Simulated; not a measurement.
Effect of the nuclear size on neutral moscovium, [Rn] 5f14 6d10 7s2 7p3. Calculated with a radial shooting solver on a logarithmic mesh with Libxc functionals: Dirac Kohn-Sham, exchange-only LDA, spin-unpolarised, spherical densities, finite nucleus; open shells fill j = l - 1/2 first; Fermi nuclear charge, rms radius 6.1 fm. The rms radius is varied about that value; shifts are against it.

rms radius (fm)  total energy shift (eV)  density at nucleus (e/bohr^3)  1s1/2 shift (meV)  2s1/2 shift (meV)  6s1/2 shift (meV)  6p1/2 shift (meV)  7s1/2 shift (meV)  7p1/2 shift (meV)  7p3/2 shift (meV)
5.2491                              -967                      5.332e+07            -338000             -75000               -403              -62.6              -53.6              -2.28               2.99
5.6458                              -519                      4.958e+07            -181000             -40200               -216              -33.6              -28.7              -1.23               1.60
6.1036                                 0                      4.587e+07              0.000              0.000              0.000              0.000              0.000              0.000              0.000
6.4271                               367                      4.357e+07             128000              28400                152               23.9               20.2              0.874              -1.14
7.4586                              1540                      3.754e+07             538000             119000                637                100               84.5               3.69              -4.79

Slopes of the eigenvalues against <r^2> in GHz/fm^2, as finite differences over the two radii next to the reference (eigenvalue slopes, not the field-shift constants of lines): 1s1/2 7940000, 2s1/2 1760000, 6s1/2 9440, 6p1/2 1470, 7s1/2 1250, 7p1/2 53.9, 7p3/2 -70.3.

Cost: 5 timed runs behind this took 0.22 to 0.26 s of wall time each (median 0.23 s), on one thread (processor not recorded).
